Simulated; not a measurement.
C2H3O3, charge -1, singlet, geometry from GFN2-xTB (a state made from the parent by changing its charge) (a gas-phase anion, which may not be bound at this level); MP2/6-311G** in the program.

Input for the program:
Input:
```yaml
crystal:
  periodic: [false, false, false]
  atoms:
    - {symbol: C, position_ang: [-1.76589659, -0.11200047, -0.02743657]}
    - {symbol: O, position_ang: [-0.53735807, -0.74233537, -0.16976307]}
    - {symbol: C, position_ang: [0.66761693, 0.10054869, 0.02363803]}
    - {symbol: O, position_ang: [1.68793855, -0.54610880, -0.12263381]}
    - {symbol: O, position_ang: [0.45977678, 1.27447752, 0.29095665]}
    - {symbol: H, position_ang: [-1.60536946, 0.94715191, 0.21412266]}
    - {symbol: H, position_ang: [-2.34484808, -0.58188131, 0.78119396]}
    - {symbol: H, position_ang: [-2.34296257, -0.18482680, -0.96100357]}
basis:
  gaussian:
    orbitals: 6-311G__.json
total_charge: -1
magnetization: {spin_polarized: false}
correlation: {method: mp2}
```
The basis file holds 6-311G** in the JSON format of the Basis Set Exchange.

### Question
Write the output that the program gives for this input, abridged.

### Answer

```
Functional definition: HF
874 factors; integrals over basis functions are off by at most 9.6e-4 eV
mean field evaluation 1: about -8218.9685 eV, gradient 4.4e1 eV
mean field evaluation 2: about -8219.0766 eV, gradient 4.4e1 eV
mean field evaluation 4: about -8222.7288 eV, gradient 3.8e0 eV
mean field evaluation 8: about -8222.7752 eV, gradient 3.5e-1 eV
mean field evaluation 16: about -8222.7757 eV, gradient 1.4e-6 eV
mean field -8222.77571976 eV, -302.1814341037 hartree, gradient 1.4e-6 eV, S^2 0.000000; 0 other end points of the search recorded, 0 dependent functions left out
5 core orbitals not correlated
reference -8222.77571976 eV, -302.1814341037 hartree; 15, 15 occupied and 88, 88 virtual orbitals, 874 factors
second order -23.76029472 eV of doubles, -0.00000000 eV of singles
Total energy: -8246.53601448 eV, -303.0546088292 hartree
```
